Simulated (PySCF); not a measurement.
# A series of derivatives of COC1=C([SiH2]Cl)C1

Parent skeleton `[CH3:1][O:2][C:3]1=[C:4]([SiH2:5][Cl:6])[CH2:7]1`; one hydrogen on atom 1 is replaced by X. Hydrogens on one atom are averaged.

- geometry from GFN2-xTB
- PBE0/pcSseg-1 with gauge-including orbitals
- code: PySCF
- fast rotation and ring inversion assumed for equivalent nuclei, no solvent, non-relativistic, one computed conformer

Shifts are taken against calculated references (same method and geometry level): 13C (σref 186.93), 29Si (σref 349.16), 1H (σref 31.72) against TMS; 17O (σref 336.08) vs H2O; 35Cl (σref 949.78) against HCl.

Parent (X = H): C1 64.1, O2 121.0, C3 170.9, C4 70.4, Si5 -33.7, Cl6 -52.0, C7 19.8, H(C1) 4.22, H(Si5) 5.55 ppm. Effects are Δδ = δ(X) − δ(H), positive for deshielding.

(1) Give Δδ (ppm) for X = cPr, vinyl, iPr, C2H5, OCH3, OSiH3.

(2) Which position responds most, and to which substituents?

Results:

(1) 
```
    X                     SMILES     C1     O2    C3    C4   Si5    Cl6    C7  H(C1)  H(Si5)
  cPr    Cl[SiH2]C1=C(OCC2CC2)C1  +17.8  +31.7  -2.0  -2.1  -4.2   -8.4  -0.8  -0.03   -0.07
vinyl      C=CCOC1=C([SiH2]Cl)C1  +13.8  +25.4  -5.0  +2.2  -2.3   +3.9  -2.0  +0.66   -0.23
  iPr    CC(C)COC1=C([SiH2]Cl)C1  +19.9  +24.6  -1.6  -1.8  -4.2   -5.6  -1.1  -0.13   -0.04
 C2H5       CCCOC1=C([SiH2]Cl)C1  +13.9  +27.4  -3.3  +0.5  -5.5   +0.5  -2.3  -0.01   -0.11
 OCH3       COCOC1=C([SiH2]Cl)C1  +39.8  +51.9  +0.6  -3.6  -0.1  +17.3  -1.4  +1.47   -0.01
OSiH3  [SiH3]OCOC1=C([SiH2]Cl)C1  +29.3  +48.3  -3.8  +7.0  -5.4  +13.2  -2.3  +1.43   -0.11
```

(2) O2: from +24.6 ppm with iPr to +51.9 ppm with OCH3.

Experimental scales use liquid or dissolved standards, which lie at an offset from isolated H2O (liquid H2O: subtract about 36 ppm).

Cost: 7 timed runs behind this (PBE0/pcSseg-1 NMR shielding; inputs of 14 to 23 atoms) took 24 s to 1.8 min of wall time each (median 53 s), on one thread of various Arm Neoverse and Intel Xeon processors. The hosts were shared with other jobs.
